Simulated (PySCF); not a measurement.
Nd(CH3)3 at several levels of theory

Computed with PySCF 2.14.0 (density fitting, no spin-orbit coupling) at the geometry relaxed with PBE:

```xyz
13
Nd(CH3)3 (singlet in the valence; each metal's 4f electrons, 3 of them, lie in its core potential, out of spins and levels)
Nd    0.0000    0.0000   -1.0028
C     2.1927    0.0021    0.0226
H     3.0212    0.2503   -0.6828
H     2.2364    0.7542    0.8440
H     2.4346   -0.9876    0.4741
C    -1.0982    1.8979    0.0226
H    -1.7274    2.4913   -0.6828
H    -1.7713    1.5597    0.8440
H    -0.3620    2.6023    0.4741
C    -1.0946   -1.9000    0.0226
H    -1.2938   -2.7416   -0.6828
H    -0.4650   -2.3138    0.8440
H    -2.0726   -1.6147    0.4741
```

| level | basis | state | HOMO (eV) | gap (eV) | charge on Nd1 (e) | population of f-type functions on Nd1 (polarisation alone where 4f lies in the core) | dipole about the centre of mass (D) | largest force component (eV/Å) |
| --- | --- | --- | --- | --- | --- | --- | --- | --- |
| PBE | Nd lcecp-1-SVP with ECP49, C def2-SVP, H def2-SVP | singlet | -4.94 | 2.82 | 0.85 | 0.03 | 4.35 | 0.00 |
| M06-L | the same | singlet | -5.07 | 3.72 | 1.20 | 0.03 | 5.25 | 0.26 |
| BP86 | the same | singlet | -5.03 | 2.93 | 0.85 | 0.03 | 4.38 | 0.05 |
| TPSSh | the same | singlet | -5.47 | 3.73 | 1.05 | 0.03 | 4.92 | 0.26 |
| PBE | Nd lcecp-1-TZVP with ECP49, C def2-TZVP, H def2-TZVP | singlet | -5.07 | 2.85 | 1.46 | 0.03 | 4.67 | 0.30 |

In the lcecp rows the 4f levels are missing from HOMO and gap, and the state counts the valence alone.

Charges are Mulliken's, which hang on the basis. The relaxation used the grid (50, 194), these runs (75, 302) or, all-electron (x2c bases, spin-free X2C Hamiltonian), (99, 590).

Question: What does HF with Nd lcecp-1-SVP with ECP49, C def2-SVP, H def2-SVP give here?

Answer: state singlet, HOMO (eV) -8.99, gap (eV) 9.10, charge on Nd1 (e) 1.47, population of f-type functions on Nd1 (polarisation alone where 4f lies in the core) 0.04, dipole about the centre of mass (D) 6.15, largest force component (eV/Å) 0.89. Time: 3.1 s on 2 threads of Arm Neoverse V2, with other jobs on the host, from an already converged density.

In the first row's basis the gap widens with exact exchange: 2.8 to 3.7 eV for PBE, BP86, M06-L (none); 3.7 eV for TPSSh (a fixed share); 9.1 eV for Hartree–Fock (rising or full at long range).

An lcecp potential fixes the number of 4f electrons, so in runs with it no electron can move into or out of that shell.
